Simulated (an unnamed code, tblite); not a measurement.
Complexes of Au with 10 d electrons: vertical triplet (eV) at several levels, gas phase, relaxed structures; the unnamed code, xTB through tblite. Core potentials for Au, I in the def2 sets, no spin–orbit coupling. xTB has no spin-polarisation term. Names give formal oxidation states. A dash marks a value that wasn't run or was left out as unsound. The structures are stationary points that may keep the symmetry of their start. Remarks come from the PBE and PBE0 runs and from stability tests at other levels; not every state was tested. HOMO above LUMO (over both spins in singlets and doublets, within one spin in higher multiplets; at PBE or PBE0), or a gap under 0.15 eV within one spin, warns that the state may not be the lowest or that an electron is smeared out.

| species | state | geometry | GFN1-xTB | PBE-D4/def2-TZVP | r2SCAN-D4/def2-TZVP | PBE0-D4/def2-TZVP | remarks |
| --- | --- | --- | --- | --- | --- | --- | --- |
| Au(NCMe)Cl (C2H3AuClN) | singlet | PBE0-D4/def2-SVP | 4.17 | 4.96 | 5.08 | 5.31 | gap within one spin near zero at PBE or PBE0 (triplet) |
| Au(CO)(SMe) (C2H3AuOS) | singlet | PBE-D4/def2-SVP | 2.76 | 3.04 | 3.05 | 3.08 | – |
| Au(CO)I (AuCIO) | singlet | PBE0-D4/def2-SVP | 3.37 | 4.12 | 4.18 | 4.19 | – |
| Au(CO)(OMe) (C2H3AuO2) | singlet | r2SCAN-D4/def2-SVP | 3.02 | 3.91 | 3.90 | 3.92 | – |
| Au(NCMe)F (C2H3AuFN) | singlet | PBE0-D4/def2-SVP | 3.77 | 5.08 | 5.14 | 5.36 | – |
| Au(NH3)Cl (AuNClH3) | singlet | PBE0-D4/def2-TZVP | 5.47 | 4.51 | 4.71 | 4.88 | gap within one spin near zero at PBE or PBE0 (triplet) |
| Au(CO)Cl (AuCClO) | singlet | PBE-D4/def2-TZVP | 3.37 | 4.76 | 4.86 | 4.89 | gap within one spin near zero at PBE or PBE0 (triplet) |
| Au(CO)Br (AuCBrO) | singlet | r2SCAN-D4/def2-SVP | 3.31 | 4.52 | 4.62 | 4.64 | gap within one spin near zero at PBE or PBE0 (triplet) |
| Au(PH3)Cl (PH3AuCl) | singlet | PBE-D4/def2-TZVP | 4.75 | 5.28 | 5.42 | 5.54 | gap within one spin near zero at PBE or PBE0 (triplet) |

Problem. Estimate the column for GFN2-xTB.

Solution. Au(NCMe)Cl (C2H3AuClN) 4.95; Au(CO)(SMe) (C2H3AuOS) 2.95; Au(CO)I (AuCIO) 3.76; Au(CO)(OMe) (C2H3AuO2) 3.61; Au(NCMe)F (C2H3AuFN) 5.03; Au(CO)Cl (AuCClO) 3.86; Au(CO)Br (AuCBrO) 3.72; Au(PH3)Cl (PH3AuCl) 5.12.

Over the 8 species that have every level, the mean is 3.57 at GFN1-xTB, 4.12 at GFN2-xTB, 4.46 at PBE-D4/def2-TZVP, 4.53 at r2SCAN-D4/def2-TZVP, 4.62 at PBE0-D4/def2-TZVP.

Run times (wall time), on various AMD EPYC, Arm Neoverse and Intel Xeon processors. For example: PBE-D4/def2-TZVP single point in the unnamed code (27 runs, 4 to 8 atoms), 0.8 to 70 s each on 2 to 4 threads; PBE0-D4/def2-TZVP single point in the unnamed code (27 runs, 4 to 8 atoms), 0.85 to 43 s each on 2 to 4 threads; PBE-D4/def2-SVP relaxation in the unnamed code (8 atoms), 26 s on 2 threads. Each time covers all that its run computed. The hosts were shared with other jobs. The unnamed code was a development build.
